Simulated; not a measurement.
Results of a calculation; reference values are marked as such.
W3+, configuration [Xe] 4f14 5d3 (the NIST ground configuration).

Level of theory: Dirac Kohn-Sham, PBE, spin-unpolarised, spherical densities, finite nucleus; open shells fill j = l - 1/2 first; Fermi nuclear charge, rms radius 5.3658 fm (a radial shooting solver on a logarithmic mesh with Libxc functionals).

Energy parts (eV):
total: -439778.24
kinetic: 495248.90
electron-nucleus: -1096287.63
Hartree: 170084.22
exchange-correlation: -8823.73

Orbitals (lengths in bohr, moments of r in powers of bohr; <r^-3> diverges for s and p1/2; r(max) is where P^2 peaks):
| orbital | occ. | eigenvalue (eV) | r(max) | <r^2> | <r^-3> |
|---|---|---|---|---|---|
| 1s1/2 | 2 | -69400.58 | 0.01146 | 0.0004632 | - |
| 2s1/2 | 2 | -11994.53 | 0.06588 | 0.007063 | - |
| 2p1/2 | 2 | -11473.75 | 0.04896 | 0.005042 | - |
| 2p3/2 | 4 | -10121.07 | 0.05580 | 0.006243 | 16330 |
| 3s1/2 | 2 | -2784.277 | 0.1855 | 0.04613 | - |
| 3p1/2 | 2 | -2551.770 | 0.1737 | 0.04232 | - |
| 3p3/2 | 4 | -2259.271 | 0.1877 | 0.04891 | 3693 |
| 3d3/2 | 4 | -1866.913 | 0.1471 | 0.03792 | 638.4 |
| 3d5/2 | 6 | -1803.301 | 0.1509 | 0.03973 | 543.0 |
| 4s1/2 | 2 | -597.0557 | 0.4211 | 0.2283 | - |
| 4p1/2 | 2 | -500.5229 | 0.4209 | 0.2355 | - |
| 4p3/2 | 4 | -432.7448 | 0.4504 | 0.2708 | 856.3 |
| 4d3/2 | 4 | -274.0032 | 0.4471 | 0.2955 | 129.7 |
| 4d5/2 | 6 | -261.5136 | 0.4565 | 0.3088 | 108.0 |
| 5s1/2 | 2 | -107.3360 | 0.9633 | 1.275 | - |
| 5p1/2 | 2 | -78.6347 | 1.033 | 1.546 | - |
| 5p3/2 | 4 | -68.6707 | 1.115 | 1.816 | 123.9 |
| 4f5/2 | 6 | -62.9636 | 0.4262 | 0.4541 | 19.65 |
| 4f7/2 | 8 | -60.7234 | 0.4312 | 0.4693 | 18.71 |
| 5d3/2 | 3 | -31.4305 | 1.416 | 3.491 | 10.13 |
| 5d5/2 | 0 | -30.4798 | 1.454 | 3.677 | 8.293 |

The highest occupied level is 5d3/2 at -31.430 eV. For comparison, the ionisation energy in NIST's Atomic Spectra Database is 38.2 eV (semi-empirical). In exact Kohn-Sham theory the highest level is minus the ionisation energy, but local and semilocal functionals leave it too shallow, through self-interaction and a potential that decays too fast; potentials with the right tail come closer. The density falls to 0.001 e/bohr^3 at r = 3.41 bohr. Summed over all electrons, <r^2> = 35.71 bohr^2, which gives a Langevin (diamagnetic) susceptibility term of -28.3 x 10^-6 cm^3/mol. The electron density at the nucleus is 1.424e+06 e/bohr^3.

Beside tabulated values, note that spin-unpolarised runs miss the spin-polarisation part of the exchange energy of open shells.

Run time: the run behind this took 0.21 s (wall time) on one thread (processor not recorded).
